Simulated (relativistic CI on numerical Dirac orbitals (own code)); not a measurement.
**Inner-shell lines of Mt LXXXIV**

These numbers are calculated, not measured: Dirac-Coulomb-Breit CI, separate exchange-only KLI orbitals for each configuration, a model potential for QED, unscaled Slater integrals (own radial code, finite nucleus).

Configuration list (outside the closed core 2s2 2p6 3s2 3p6): 1s2 3d8, 1s 3d8 4p. Levels of other configurations are missing.

The table holds the strongest lines. The upper levels have an inner-shell vacancy. Auger decay, open to those above the ionisation limit, is not computed, and radiative decays to configurations outside the model are missing too. Absolute energies can be off by a few tenths of a per cent, so close lines can change order. LS names give the leading component, which can be well under half, for lower levels too. Brackets number the levels in order of energy.

```tsv
λ (Å)	Upper	Lower	A (s⁻¹)	gA (s⁻¹)
0.0703196	1s 3d8 4p 3G°_5 [10]	1s2 3d8 3F_4 [1]	3.20e+15	3.52e+16
0.0703186	1s 3d8 4p 5D°_4 [11]	1s2 3d8 3F_4 [1]	2.94e+15	2.65e+16
0.0703143	1s 3d8 4p 3H°_5 [23]	1s2 3d8 1G_4 [6]	3.22e+15	3.54e+16
0.0703134	1s 3d8 4p 5G°_4 [20]	1s2 3d8 3F_3 [4]	3.14e+15	2.83e+16
0.0703103	1s 3d8 4p 3F°_4 [29]	1s2 3d8 1G_4 [6]	2.89e+15	2.60e+16
0.0699595	1s 3d8 4p 3G°_5 [43]	1s2 3d8 3F_4 [1]	7.57e+15	8.33e+16
0.0699588	1s 3d8 4p 3P°_2 [53]	1s2 3d8 1D_2 [2]	6.65e+15	3.33e+16
0.0699578	1s 3d8 4p 3D°_3 [46]	1s2 3d8 3F_4 [1]	3.96e+15	2.77e+16
0.0699578	1s 3d8 4p 3D°_3 [54]	1s2 3d8 1D_2 [2]	6.53e+15	4.57e+16
0.0699578	1s 3d8 4p 3F°_4 [47]	1s2 3d8 3F_4 [1]	5.76e+15	5.19e+16
0.0699553	1s 3d8 4p 3F°_3 [72]	1s2 3d8 1G_4 [6]	3.95e+15	2.77e+16
0.0699526	1s 3d8 4p 3P°_2 [74]	1s2 3d8 3P_2 [5]	6.28e+15	3.14e+16
0.0699526	1s 3d8 4p 3D°_3 [75]	1s2 3d8 3P_2 [5]	3.99e+15	2.79e+16
0.0699521	1s 3d8 4p 3G°_4 [66]	1s2 3d8 3F_3 [4]	5.27e+15	4.75e+16
0.0699518	1s 3d8 4p 1H°_5 [82]	1s2 3d8 1G_4 [6]	7.03e+15	7.73e+16
0.0699515	1s 3d8 4p 3F°_3 [67]	1s2 3d8 3F_3 [4]	4.21e+15	2.95e+16
0.0699508	1s 3d8 4p 3D°_2 [87]	1s2 3d8 3P_1 [7]	5.64e+15	2.82e+16
0.069948	1s 3d8 4p 1G°_4 [89]	1s2 3d8 1G_4 [6]	5.15e+15	4.63e+16
0.0699439	1s 3d8 4p 3F°_2 [96]	1s2 3d8 3F_2 [8]	4.97e+15	2.49e+16
0.0699431	1s 3d8 4p 3G°_3 [97]	1s2 3d8 3F_2 [8]	6.51e+15	4.56e+16
```

Run time: the run behind this took 0.13 s of wall time on one thread (processor not recorded).
